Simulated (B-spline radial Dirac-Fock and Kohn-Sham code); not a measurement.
Fr⁷⁺: M4-N67N67 lines in intermediate coupling

System: francium as Fr⁷⁺, 1s2 2s2 2p6 3s2 3p6 3d10 4s2 4p6 4d10 4f14 5s2 5p6 5d10 6s2.

Method: relaxed Dirac-Fock hole states (ΔSCF) with Breit and QED corrections and a finite nucleus. Computed with a B-spline atomic structure program. The two-hole levels come from diagonalising the Coulomb interaction among the jj configurations; intensities are independent-particle Coulomb rates. Kinetic energies are from the vacuum level. No correlation.

| kinetic energy (eV) | J | leading jj holes (weight) | leading LS term (weight) |
| --- | --- | --- | --- |
| 2467.8 | 0 | N6N6 (0.88) | ¹S0 (0.77) |
| 2478.7 | 2 | N6N6 (0.86) | ¹D2 (0.49) |
| 2482.6 | 1 | N6N7 (1.00) | ³P1 (1.00) |
| 2483.5 | 4 | N6N6 (0.98) | ³H4 (0.62) |
| 2483.9 | 6 | N6N7 (0.96) | ¹I6 (0.97) |
| 2485.5 | 2 | N6N7 (0.78) | ³P2 (0.56) |
| 2485.6 | 0 | N7N7 (0.88) | ³P0 (0.77) |
| 2489.8 | 3 | N6N7 (1.00) | ³F3 (1.00) |
| 2490.2 | 4 | N6N7 (0.98) | ³F4 (0.35) |
| 2491.8 | 5 | N6N7 (1.00) | ³H5 (1.00) |
| 2492.9 | 2 | N7N7 (0.90) | ¹D2 (0.49) |
| 2497.3 | 4 | N7N7 (1.00) | ³F4 (0.60) |
| 2498.7 | 6 | N7N7 (0.96) | ³H6 (0.97) |

The intensity is shared as follows: 2483.9 eV 50.7 %, 2483.5 eV 20.5 %, 2491.8 eV 11.1 %, 2490.2 eV 7.4 %, 2478.7 eV 4.0 %, 2489.8 eV 2.6 %, 2485.5 eV 1.4 %, 2467.8 eV 0.8 %, 2498.7 eV 0.6 %, 2482.6 eV 0.5 %, 2492.9 eV 0.2 %, 2497.3 eV 0.2 %, 2485.6 eV 0.0 %.

The strongest line, by its leading LS label ¹I6, lies at 2483.9 eV. The mean weight of the leading component is 0.94 in jj and 0.74 in LS coupling, so jj labels describe these levels better.

Run: 78 s of CPU time on 1 thread of Intel(R) Xeon(R) Platinum 8488C (shared host), peak memory 0.60 GiB.
